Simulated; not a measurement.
Results of a calculation; reference values are marked as such.
Species: Hs. Configuration: [Rn] 5f14 6d5 7s2 7p1 (not the ground configuration). Code: a radial shooting solver on a logarithmic mesh with Libxc functionals. Model: scalar-relativistic Kohn-Sham, SCAN, spin-unpolarised, spherical densities, finite nucleus; meta-GGA in the generalised Kohn-Sham scheme; Fermi nuclear charge, rms radius 5.97 fm (estimated from 0.836 A^(1/3) + 0.57 fm).

Unscreened Slater integrals over Kohn-Sham orbitals (cm^-1).

F0(7p,7p): 46135
F2(7p,7p): 23969
F0(7p,6d): 57745
F2(7p,6d): 19169
G1(7p,6d): 10730
G3(7p,6d): 7933.2
F0(7p,7s): 55063
G1(7p,7s): 25623
F0(7p,5f): 61777
F2(7p,5f): 7219.2
G2(7p,5f): 1682.1
G4(7p,5f): 1503.5
F0(6d,6d): 100520
F2(6d,6d): 52669
F4(6d,6d): 34887
F0(6d,7s): 83503
G2(6d,7s): 30516
F0(6d,5f): 127480
F2(6d,5f): 36413
F4(6d,5f): 17912
G1(6d,5f): 13433
G3(6d,5f): 11542
G5(6d,5f): 9154.0
F0(7s,7s): 74650
F0(7s,5f): 95856
G3(7s,5f): 4250.9
F0(5f,5f): 248120
F2(5f,5f): 125680
F4(5f,5f): 83380
F6(5f,5f): 61787

Derived for the open shells (J is the average intra-shell exchange parameter used in DFT+U). 6d: Racah B = F2/49 - 5 F4/441 = 679.3 cm^-1, C = 35 F4/441 = 2769 cm^-1, C/B = 4.08, F4/F2 = 0.662, J = (F2 + F4)/14 = 6254 cm^-1. 7p: J = F2/5 = 4794 cm^-1.

Time and hardware: the run behind this took 0.3 s on one thread (processor not recorded).
